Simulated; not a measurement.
Reactions of `ClC[SiH2][SbH2]`.

Gas-phase electronic energies from the program, PBE0-D4/def2-TZVP geometries. CCSD(T)/CBS adds triple-zeta CCSD(T) − MP2 to the extrapolated MP2 energy (def2 sets, frozen cores). This one scheme is used for every species, atoms too. Double bonds are as drawn, so ΔE can hold a change between cis and trans. Open shells (•) are unrestricted, without spin–orbit coupling. Spin–orbit coupling would lower the free atoms: a little for C, Cl, Si. Elements past krypton have def2 core potentials. Bonds to Sb are less sure, by a few kJ/mol each and by 10 to 20 or more in all where they break to atoms, as the def2 sets lack core-valence functions. Each species was taken in one conformer, which may not be the lowest.

(1) Order these by ΔE at CCSD(T)/CBS, lowest first. (Estimate.)
A. `ClC[SiH2][SbH2]` → `[CH2]` (triplet) + `Cl[SiH2][SbH2]`
B. `ClC[SiH2][SbH2]` + `CNC(N)[SiH3]` → `N[CH]([SiH3])[SbH2]` + `CN[SiH2]CCl`
C. `ClC[SiH2][SbH2]` + `[SiH3]S` → `S[SiH2][SiH2]CCl` + `[SbH3]`
D. `ClC[SiH2][SbH2]` + `C/C(O)=N\[SiH3]` → `C/C(O)=[N]\[SbH2]` + `[SiH3][SiH2]CCl`
E. `ClC[SiH2][SbH2]` + H–F → `F[SiH2][SbH2]` + `CCl`
F. `ClC[SiH2][SbH2]` + `OCB(O)O` → `OC[SiH2]CCl` + `O[B](O)[SbH2]`
G. `ClC[SiH2][SbH2]` → C• + Cl• + 6 H• + Sb• + Si•
H. `ClC[SiH2][SbH2]` + H₂ → `[SiH3][SbH2]` + `CCl`

Largest T1 diagnostic: 0.015, for `C/C(O)=[N]\[SbH2]`.

Results:

(1) E (-125.6 kJ/mol), B (-46.6 kJ/mol), H (-26.5 kJ/mol), C (+39.2 kJ/mol), F (+76.4 kJ/mol), D (+100.3 kJ/mol), A (+311.1 kJ/mol), G (+2917.9 kJ/mol).

Wall-clock times of runs on species here (2 to 15 atoms): PBE0-D4/def2-TZVP relaxation (20 runs), 0.15 s to 2.1 min each; PBE0-D4/def2-TZVP vibrational analysis (12 runs), 0.15 s to 7.9 min each. They ran on 2 to 4 threads of various AMD EPYC, Arm Neoverse and Intel Xeon processors (where recorded). Some hosts were shared, and the program was a development build.
